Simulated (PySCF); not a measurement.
Job file and geometry (Å, from GFN2-xTB) of an NMR shielding run on SMILES CN(C)[CH2][Ge@H]([CH3])[F], C$_{4}$H$_{12}$FGeN, PySCF 2.14.0, density-fitted response routines, GIAO PBE0/pcSseg-1 NMR shielding, non-relativistic, gas phase; density fitting, a coarse starting grid and PySCF grid level 2 are the driver's defaults:

```
$ OMP_NUM_THREADS=1 python probes_run.py task.json out

{"job": {"kind": "nmr", "xc": "PBE0", "basis": "pcSseg-1"}, "charge": 0, "multiplicity": 1}
C     -1.574096    -0.510490     0.751050
N     -0.874544     0.554814     0.068009
C     -1.798361     1.577246    -0.384608
C     -0.083817     0.041299    -1.031065
Ge     1.457542    -1.054576    -0.386335
C      2.541574    -0.249984     1.055444
F      2.538852    -1.074898    -1.796267
H     -2.138057    -0.094098     1.584623
H     -0.843931    -1.219446     1.146041
H     -2.267826    -1.053961     0.090797
H     -2.511697     1.200519    -1.134378
H     -1.236187     2.401393    -0.821360
H     -2.358145     1.954533     0.470348
H      0.357485     0.884545    -1.568169
H     -0.691632    -0.525278    -1.756738
H      1.228705    -2.555950    -0.261282
H      1.943847    -0.105367     1.949098
H      2.906503     0.718107     0.722838
H      3.393982    -0.879158     1.294489
```

Question: Write the output of this run.

Answer: 
```
coarse grid: 68224 points
cycle   1  E = -2390.2646313742  dE = -2.586e-01  |g| = 1.100e+00  |ddm| = 3.759e+00
cycle   2  E = -2390.1053429987  dE =  1.593e-01  |g| = 1.485e+00  |ddm| = 1.595e+00
cycle   3  E = -2390.3934011047  dE = -2.881e-01  |g| = 2.190e-01  |ddm| = 1.089e+00
cycle   4  E = -2390.4000275115  dE = -6.626e-03  |g| = 6.975e-02  |ddm| = 1.717e-01
cycle   5  E = -2390.4007299950  dE = -7.025e-04  |g| = 1.042e-02  |ddm| = 5.345e-02
cycle   6  E = -2390.4007513766  dE = -2.138e-05  |g| = 4.483e-03  |ddm| = 1.231e-02
cycle   7  E = -2390.4007551162  dE = -3.740e-06  |g| = 8.430e-04  |ddm| = 3.730e-03
final grid: 144936 points
cycle   8  E = -2390.4007418474  dE = -7.604e-08  |g| = 1.037e-03  |ddm| = 2.554e-03
cycle   9  E = -2390.4007416451  dE =  2.023e-07  |g| = 1.455e-03  |ddm| = 2.080e-03
cycle  10  E = -2390.4007420725  dE = -4.274e-07  |g| = 8.925e-05  |ddm| = 1.173e-03
cycle  11  E = -2390.4007420743  dE = -1.814e-09  |g| = 2.312e-05  |ddm| = 9.946e-05
cycle  12  E = -2390.4007420744  dE = -8.140e-11  |g| = 3.530e-06  |ddm| = 1.705e-05
converged SCF energy = -2390.4007420744

GIAO shielding tensors (ppm)
atom      isotropic    diamagn.    paramagn.     s11        s22        s33       span
  0 C      135.755     249.703    -113.948    110.509    115.207    181.550     71.041
  1 N      231.003     323.181     -92.178    191.157    247.378    254.474     63.317
  2 C      135.435     246.609    -111.174    109.337    111.096    185.871     76.534
  3 C      129.227     254.372    -125.145     94.531    115.256    177.894     83.362
  4 Ge    1241.011    2754.304   -1513.292   1118.567   1260.939   1343.527    224.960
  5 C      186.024     252.965     -66.941    175.932    187.193    194.949     19.017
  6 F      408.878     474.814     -65.936    379.449    415.538    431.648     52.199
  7 H       29.253      31.424      -2.171     25.399     26.193     36.167     10.768
  8 H       29.745      32.797      -3.052     24.583     30.123     34.529      9.946
  9 H       29.880      31.145      -1.265     26.599     27.666     35.375      8.776
 10 H       29.900      29.633       0.266     26.846     27.098     35.755      8.909
 11 H       29.229      30.613      -1.384     24.663     27.018     36.007     11.344
 12 H       29.285      30.128      -0.843     25.014     26.290     36.553     11.538
 13 H       29.054      33.660      -4.606     24.282     29.668     33.212      8.930
 14 H       29.291      32.565      -3.274     25.082     29.699     33.091      8.009
 15 H       25.657      28.547      -2.890     19.090     21.458     36.422     17.332
 16 H       31.156      32.172      -1.016     25.540     29.548     38.381     12.841
 17 H       30.924      30.724       0.200     26.302     28.301     38.169     11.867
 18 H       30.868      27.492       3.377     26.006     27.564     39.035     13.030
```

Relativistic effects, spin–orbit coupling among them, are left out; they matter for Ge and for the light atoms bonded to it.

Size and cost of the density-fitted run: 203 basis functions, 64 s wall time on 1 thread of an Arm Neoverse N1, shared host; peak memory 0.85 GiB.
